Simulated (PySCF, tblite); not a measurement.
Isomers of C9H8NP, one GFN2-xTB conformer each. Single-point energies are computed at PBE0/pcSseg-1 (PySCF, gas phase, no added dispersion term), electronic only.

Task: Rank them by PBE0/pcSseg-1 energy, lowest first (kJ/mol).
A. `[CH:1]#[C:2][c:3]1[cH:4][n:5][c:6]([CH:7]2[CH2:8][CH2:9]2)[cH:10][p:11]1` with N5–C6–C7–C8 35°
B. `[CH:1]#[C:2][P:3]([CH:4]=[CH2:5])[c:6]1[cH:7][cH:8][cH:9][n:10][cH:11]1` with C2–P3–C4–C5 -134°, C2–P3–C6–C7 6°
C. `[CH2:1]=[CH:2][c:3]1[cH:4][cH:5][c:6]([C:7]#[N:8])[c:9]([CH3:10])[p:11]1` with C1–C2–C3–C4 1°

Result: C (0.0), A (162.1), B (171.9).

As drawn, the lowest has a C≡N group, which the highest lacks; the highest has a C≡C bond, which the lowest lacks. Neighbours about 10 kJ/mol apart or less (C#Cc1cnc(C2CC2)cp1 and C#CP(C=C)c1cccnc1) can change places with a better method, another conformer or zero-point energy. GFN2-xTB itself gives, in the same order: 0.0, 61.6, 114.7. Both levels put the same isomer lowest; measured from each level's own lowest isomer, the values differ by up to 100.5 kJ/mol (C#Cc1cnc(C2CC2)cp1: 61.6 against 162.1).

Task: Which frontier levels, dipoles and rotational constants go with these structures?

Result: 
```tsv
SMILES	HOMO (eV, PBE0/pcSseg-1)	LUMO (eV)	dipole (D)	A, B, C (MHz)
C=Cc1ccc(C#N)c(C)p1	-7.12	-2.48	3.66	2135, 633.6, 490.1
C#Cc1cnc(C2CC2)cp1	-6.94	-2.30	1.05	2594, 558.0, 476.2
C#CP(C=C)c1cccnc1	-6.91	-1.07	2.67	1588, 758.0, 604.1
```

Task: What happens when harmonic zero-point energies from GFN2-xTB frequencies are added?

Result: 
```
             SMILES  ZPE (kJ/mol)  electronic (kJ/mol)  with ZPE (kJ/mol)
C=Cc1ccc(C#N)c(C)p1         365.6                  0.0                0.0
 C#Cc1cnc(C2CC2)cp1         366.7                162.1              163.2
  C#CP(C=C)c1cccnc1         359.1                171.9              165.4
```

The zero-point energies span 7.6 kJ/mol. The order is unchanged.

Wall time of the runs with 19 atoms in the input, where recorded: PBE0/pcSseg-1 NMR shielding in PySCF (3 runs), 50 s to 2.1 min each. They ran on one thread of Arm Neoverse V1 (where recorded). Each time covers all that its run computed. Some hosts were shared with other jobs.
